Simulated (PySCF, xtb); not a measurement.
Ga(H)2(iPr) (C3H9Ga), SMILES C[CH](C)[GaH2].

Harmonic wavenumbers (cm⁻¹) from GFN2-xTB (xtb) at its own minimum, in rising order: 94, 120, 170, 216, 218, 341, 380, 413, 470, 684, 896, 929, 984, 987, 1114, 1145, 1207, 1297, 1397, 1408, 1476, 1481, 1490, 1491, 1497, 1551, 2857, 2947, 2950, 2973, 2977, 2987, 2990.

Problem. What does PBE-D3(BJ)/def2-SVP in PySCF give at its own minimum? (An estimate is asked for; the answer gives what the named calculation found.)

Solution. 47, 183, 189, 230, 259, 334, 451, 474, 582, 724, 879, 887, 945, 949, 1094, 1137, 1174, 1260, 1336, 1353, 1404, 1421, 1422, 1431, 1864, 1876, 2908, 2941, 2942, 3016, 3016, 3048, 3048. Paired by order, the mean absolute difference is 62 cm⁻¹ and the zero-point energies are 63.1 and 64.1 kcal/mol.
